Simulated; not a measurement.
Reactions of `O=C(O)[CH2][GeH3]`.

Gas-phase electronic energies from the program, PBE0-D4/def2-TZVP geometries. CCSD(T)/CBS adds triple-zeta CCSD(T) − MP2 to the extrapolated MP2 energy (def2 sets, frozen cores). This one scheme is used for every species. Functionals use def2-TZVPP. B3LYP here is the variant with VWN-RPA as its local correlation; programs differ in this. Open shells (•) are unrestricted, without spin–orbit coupling. For Ge outer-core shells are correlated without core-valence functions, which leaves a few kJ/mol of doubt a bond. Scalar relativity is left out up to krypton. One conformer a species, not always the lowest.

```csv
reaction,CCSD(T)/CBS(def2) (eV)
`O=C(O)[CH2][GeH3]` + `C=N` → `C=N[CH2][GeH3]` + `O=CO`,0.53
`O=C(O)[CH2][GeH3]` + H₂ → `O=C[CH2][GeH3]` + H₂O,?
`O=C(O)[CH2][GeH3]` → `[CH2]` (triplet) + `O=[C](O)[GeH3]`,4.93
`O=C(O)[CH2][GeH3]` + `O=CO` → `O=C[O][GeH3]` + `CC(=O)O`,?
`O=C(O)[CH2][GeH3]` + `N=CBO` → `OB/C=[N]/[GeH3]` + `CC(=O)O`,0.05
`O=C(O)[CH2][GeH3]` → `[CH2]C(=O)O`• + `[GeH3]`•,3.51
`O=C(O)[CH2][GeH3]` + `BS` → `B[S][GeH3]` + `CC(=O)O`,-0.52
```

(1) Fill in the missing values. (Estimate.)

Largest T1 diagnostic: 0.019, for `[CH2]C(=O)O`•.

Results:

(1) The calculation gave: `O=C(O)[CH2][GeH3]` + H₂ → `O=C[CH2][GeH3]` + H₂O: +0.07 eV; `O=C(O)[CH2][GeH3]` + `O=CO` → `O=C[O][GeH3]` + `CC(=O)O`: -0.45 eV.

Wall times of runs on species here (2 to 11 atoms): PBE0-D4/def2-TZVPP single point (17 runs), 0.05 to 3.5 s each on 2 to 4 threads; PBE0-D4/def2-TZVP vibrational analysis (13 runs), 0.15 s to 2.9 min each on 2 threads. They ran on various AMD EPYC, Arm Neoverse and Intel Xeon processors (where recorded). Some hosts were shared, and the program was a development build.
